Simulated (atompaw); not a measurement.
**Pseudopotential generation for U (Z = 92): PAW (atompaw), PBEsol, scalar-relativistic.**

* Element: uranium
* Generator: atompaw 4.2.0.5
* Type: PAW
* Functional: PBEsol
* Relativity: scalar-relativistic
* Frozen core: [Xe] 4f14 5d10
* Valence charge: 14
* Reference configuration: 5f3 6s2 6p6 6d0 7s0 7p0 (charge +3)
* Partial waves: 6s (bound): rc 2.50 bohr; 7s (bound, empty): rc 2.30 bohr; 6p (bound): rc 2.70 bohr; 7p (bound, empty): rc 2.70 bohr; 6d (bound, empty): rc 2.70 bohr; 6d channel at 0.3 Ry: rc 2.70 bohr; 5f (bound): rc 2.70 bohr; 5f channel at -1.25 Ry: rc 1.15 bohr
* Local potential: troulliermartins scheme with l = 4 at 0.5 Ry, radius 1.80 bohr
* Core correction: smooth core density matched at 2.15 bohr
* Augmentation charge: sinc compensation charge, radius 2.40 bohr; PAW radius 2.70 bohr; waves and projectors: custom polynom gramschmidtortho

(1) Does the generator finish with these settings?

## Answers

(1) No. atompaw 4.2.0.5 stopped with "atompaw: The overlap operator has at least one negative eigenvalue!": the overlap operator built from these waves and projectors is not positive definite.

Run time: the atompaw run behind this lasted 19 s of wall time on one thread (processor not recorded).
